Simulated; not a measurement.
Series Cu(amdMe)L: PBE0-D4/def2-SVP single points on relaxed structures, gas phase. Binding counts from free atoms in the multiplicity of their measured ground term, without zero-point energy. Names give formal oxidation states. The structures are stationary points that may keep the symmetry of their start. Remarks come from the PBE and PBE0 runs and from stability tests at other levels; not every state was tested.

Question: Estimate the order by LUMO (eV), lowest first.
A. Cu(amdMe)(C2H2) (C6H11CuN2) (singlet)
B. Cu(amdMe)(CNtBu) (C9H18CuN3) (singlet)
C. Cu(amdMe)(C2H4) (C6H13CuN2) (singlet)
D. Cu(amdMe)(C3H6) (C7H15CuN2) (singlet)

Answer: A (-0.45), C (-0.38), D (-0.21), B (-0.14).

In full:

| species | atoms | state | geometry | HOMO (eV) | LUMO (eV) | gap (eV) | binding per atom (eV) | point group (within 0.1 Å) | remarks |
| --- | --- | --- | --- | --- | --- | --- | --- | --- | --- |
| Cu(amdMe)(C2H2) (C6H11CuN2) | 20 | singlet | r2SCAN-D4/def2-SVP | -5.08 | -0.45 | 4.63 | 4.21 | – | restricted SCF unstable in HF |
| Cu(amdMe)(C2H4) (C6H13CuN2) | 22 | singlet | PBE-D4/def2-SVP | -5.00 | -0.38 | 4.62 | 4.15 | – | restricted SCF unstable in HF |
| Cu(amdMe)(C3H6) (C7H15CuN2) | 25 | singlet | PBE-D4/def2-SVP | -4.95 | -0.21 | 4.74 | 4.18 | – | restricted SCF unstable in HF |
| Cu(amdMe)(CNtBu) (C9H18CuN3) | 31 | singlet | PBE-D4/def2-SVP | -4.48 | -0.14 | 4.34 | 4.26 | – | – |

The gap (eV) runs from 4.34 (Cu(amdMe)(CNtBu)) to 4.74 (Cu(amdMe)(C3H6)). It alternates from one size to the next. The binding per atom (eV) runs from 4.15 (Cu(amdMe)(C2H4)) to 4.26 (Cu(amdMe)(CNtBu)). It doesn't follow size steadily.

Time and hardware: 13 of the runs behind this (inputs of 20 to 31 atoms) needed 1.8 to 65 s of wall time each (median 8.5 s), on 2 to 4 threads of AMD EPYC 7R13 or Arm Neoverse V1, plus one NVIDIA H100 GPU for 9 of the runs. The hosts and some GPUs were shared with other jobs. The program was a development build.
